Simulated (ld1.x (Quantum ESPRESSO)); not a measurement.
## Pseudopotential generation for holmium (Ho): TM, PBE, non-relativistic.

ld1.x (Quantum ESPRESSO) 7.5 was run on this input:

```
&input
   title='Ho', zed=67., rel=0, dft='PBE', iswitch=3,
   config='[Xe] 4f11 5d0 6s2 6p0',
   nld=4, rlderiv=2.60, eminld=-5.0, emaxld=5.0, deld=0.02
 /
 &inputp
   pseudotype=2, tm=.true., lloc=2,
   nlcc=.true., rcore=0.60,
   file_pseudopw='Ho.UPF', file_wfcaegen='ae.wfc', file_wfcncgen='nc.wfc', file_beta='beta', file_chi='chi'
 /
4
5S  1  0   2.00   0.00  2.35  2.35  0.0
5P  2  1   6.00   0.00  2.40  2.40  0.0
4F  4  3  11.00   0.00  0.85  0.85  0.0
5D  3  2   0.00   0.00  2.00  2.00  0.0
 &test
   configts(1)='4f11 5s2 5p6 5d0 6s2 6p0'
 /
```

Command:

```bash
ld1.x < Ho.in > Ho.out
```

The program printed (shortened: banner, matrices, multipoles, cross overlaps and the repeated all-electron block are left out):

```
[... start of the log left out ...]
     s(6S/6S) =  1.000000  <r> =   4.3602  <r2> =   21.6173  r(max) =   3.6981
     s(6P/6P) =  1.000000  <r> =   5.8720  <r2> =   39.6915  r(max) =   4.8081

     ------------------------ End of All-electron run ------------------------

     --------------------- Generating NC pseudopotential ---------------------

      Generating local pot.: lloc=2, matching radius rcloc =   2.0000

      Computing core charge for nlcc:

       r > 0.60 : true rho core
       r < 0.60 : rho core = a sin(br)/r    a=  88.86  b=   3.97

      Integrated core pseudo-charge :  23.43

      Wfc   5S  rcut= 2.329  Using Troullier-Martins method

      Wfc   5P  rcut= 2.388  Using Troullier-Martins method

      Wfc   4F  rcut= 0.857  Using Troullier-Martins method

     ------------------- End of pseudopotential generation -------------------

     Computing logarithmic derivative in   2.58979

       Warning: n=4, l=3 expected 0 nodes, found 1
       Setting wfc to zero for this iteration
       (This warning will only be printed once per wavefunction)

 %%%%%%%%%%%%%%%%%%%%%%%%%%%%%%%%%%%%%%%%%%%%%%%%%%%%%%%%%%%%%%%%%%%%%%%%%%%%%%
     Error in routine run_pseudo (1):
     Errors in PS-KS equation
 %%%%%%%%%%%%%%%%%%%%%%%%%%%%%%%%%%%%%%%%%%%%%%%%%%%%%%%%%%%%%%%%%%%%%%%%%%%%%%

     stopping ...
```

The run stopped because the pseudo-atom solver did not find the valence states with the expected number of nodes, which is the usual sign of a ghost state.

The run took about 0.4 s on one core of a shared server CPU.
